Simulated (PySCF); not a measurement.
IAO charges from PBE0/pcSseg-1 densities (PySCF) at GFN2-xTB geometries, gas phase, one conformer each. Species are given as SMILES. The IAO scheme counts the electrons in orthogonalised intrinsic atomic orbitals, a minimal basis polarised so that it spans the occupied orbitals exactly.

Task: Rank these species by the highest charge on any of their hydrogens, lowest value first.
A. `CC/C=N\NC1CCC1`
B. `CC#CC[Si@@H](C)NC`
C. `O=CN1CCC[Si@@H]1O`
D. `COC[C@@]1(C#N)O[C@H]1CF`
E. `C#C[C@]1(F)CC=C1[SiH2]SC`
F. `FC1=CCC(C(F)=C(F)F)=CO1`

Result: D (+0.170 e), F (+0.185 e), E (+0.207 e), A (+0.224 e), B (+0.253 e), C (+0.369 e).

Task: Rank these species by the lowest charge on any of their atoms, highest value first.
A. `C[Si](SC)(C)SC`
B. `C/C=P/CCC(F)(F)F`
C. `C#C[C@]1(F)CC=C1[SiH2]SC`
D. `COC[C@@]1(C#N)O[C@H]1CF`
E. `CC/C=N\NC1CCC1`
F. `O=CN1CCC[Si@@H]1O`

Result: D (-0.391 e), E (-0.412 e), B (-0.442 e), C (-0.499 e), A (-0.720 e), F (-0.778 e).

Task: For each of these, name the hydrogen and the heavy atom of highest charge and the atom of lowest charge, and give the mean charge of the hydrogens: `[CH3:1][C:2]#[C:3][CH2:4][Si@@H:5]([CH3:6])[NH:7][CH3:8]`; `[CH3:1]/[CH:2]=[P:3]/[CH2:4][CH2:5][C:6]([F:7])([F:8])[F:9]`; `[O:1]=[CH:2][N:3]1[CH2:4][CH2:5][CH2:6][Si@@H:7]1[OH:8]`; `[CH3:1][O:2][CH2:3][C@@:4]1([C:5]#[N:6])[O:7][C@H:8]1[CH2:9][F:10]`; `[CH3:1][CH2:2]/[CH:3]=[N:4]\[NH:5][CH:6]1[CH2:7][CH2:8][CH2:9]1`; `[F:1][C:2]1=[CH:3][CH2:4][C:5]([C:6]([F:7])=[C:8]([F:9])[F:10])=[CH:11][O:12]1`; `[CH:1]#[C:2][C@:3]1([F:4])[CH2:5][CH:6]=[C:7]1[SiH2:8][S:9][CH3:10]`; `[CH3:1][S:2][Si:3]([CH3:4])([CH3:5])[S:6][CH3:7]`; `[CH2:1]=[CH:2][P:3]([CH2:4][C:5]([F:6])([F:7])[F:8])[CH:9]1[CH2:10][CH2:11]1`.

Result: 
| SMILES | H of highest charge | its q (e) | heavy atom of highest charge | its q (e) | atom of lowest charge | its q (e) | mean q of all H (e) |
| --- | --- | --- | --- | --- | --- | --- | --- |
| CC#CC[Si@@H](C)NC | H on N7 (N–H hydrogen) | +0.253 | Si5 (SiH silicon) | +1.059 | C6 (Si-methyl carbon) | -0.728 | +0.138 |
| C/C=P/CCC(F)(F)F | H on C5 (methylene hydrogen) | +0.166 | C6 (CF3 carbon) | +0.805 | C4 (sp3 carbon bound to phosphorus) | -0.442 | +0.155 |
| O=CN1CCC[Si@@H]1O | H on O8 (hydroxyl hydrogen) | +0.369 | Si7 (oxygen-bound silicon) | +1.216 | O8 (silanol oxygen) | -0.778 | +0.133 |
| COC[C@@]1(C#N)O[C@H]1CF | H on C8 (methine hydrogen) | +0.170 | C4 (sp3 carbon bound to oxygen) | +0.157 | O2 (ether oxygen) | -0.391 | +0.148 |
| CC/C=N\NC1CCC1 | H on N5 (N–H hydrogen) | +0.224 | C6 (sp3 carbon bound to nitrogen) | -0.001 | C1 (methyl carbon) | -0.412 | +0.145 |
| FC1=CCC(C(F)=C(F)F)=CO1 | H on C11 (vinylic hydrogen) | +0.185 | C8 (=CF2 carbon) | +0.497 | O12 or C3 | -0.276 | +0.168 |
| C#C[C@]1(F)CC=C1[SiH2]SC | H on C1 (alkyne hydrogen) | +0.207 | Si8 (SiH2 silicon) | +0.690 | C10 (S-methyl carbon) | -0.499 | +0.103 |
| CS[Si](C)(C)SC | H on C1 or H on C7 (methyl hydrogen) | +0.169 | Si3 (four-coordinate silicon) | +0.892 | C4 or C5 (Si-methyl carbon) | -0.720 | +0.162 |
| C=CP(CC(F)(F)F)C1CC1 | H on C4 (methylene hydrogen) | +0.176 | C5 (CF3 carbon) | +0.808 | C4 (sp3 carbon bound to phosphorus) | -0.491 | +0.153 |

'Or' marks atoms within 0.002 e of each other.

Time and hardware: 9 timed runs behind this (PBE0/pcSseg-1 NMR shielding; inputs of 16 to 23 atoms) needed 36 s to 2 min of wall time each (median 61 s), on one thread of various Arm Neoverse and Intel Xeon processors (where recorded). Some hosts were shared with other jobs.
